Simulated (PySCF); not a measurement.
Successive ionisation energies of einsteinium

Calculated with PySCF 2.14, two-component X2C-1e (Gaussian nucleus, no Breit or QED terms), each ion in its own even-tempered basis; GMP2 freezes the deep shells of the larger ions and drops the highest virtual spinors; eV.

```
  ion  configuration  GHF (spin-free)  GHF (screened spin-orbit)  GMP2 (screened spin-orbit)         NIST         kind
Es⁷⁷⁺       [Ar] 3d4          10251.1                    10407.5                     10408.4  10400 ± 120  theoretical
Es⁷⁸⁺       [Ar] 3d3          10449.9                    10603.8                     10604.7  10590 ± 120  theoretical
Es⁷⁹⁺       [Ar] 3d2          10650.3                    10819.5                     10819.4  10810 ± 140  theoretical
Es⁸⁰⁺       [Ar] 3d1          10839.7                    11018.9                     11018.7  11010 ± 150  theoretical
Es⁸¹⁺           [Ar]          11968.0                    11581.3                     11582.6  11570 ± 160  theoretical
Es⁸²⁺   [Ne] 3s2 3p5          12138.9                    11753.4                     11754.7  11740 ± 170  theoretical
Es⁸³⁺   [Ne] 3s2 3p4          12310.7                    11941.5                     11942.3  11930 ± 190  theoretical
Es⁸⁴⁺   [Ne] 3s2 3p3          12540.1                    12115.8                     12116.6  12110 ± 200  theoretical
Es⁸⁵⁺   [Ne] 3s2 3p2          12714.0                    13832.6                     13834.4  13810 ± 220  theoretical
Es⁸⁶⁺   [Ne] 3s2 3p1          12889.3                    14046.5                     14046.2  14030 ± 240  theoretical
Es⁸⁷⁺       [Ne] 3s2          14482.5                    14478.2                     14482.3  14460 ± 250  theoretical
Es⁸⁸⁺       [Ne] 3s1          14682.2                    14677.8                     14678.7  14700 ± 300  theoretical
```
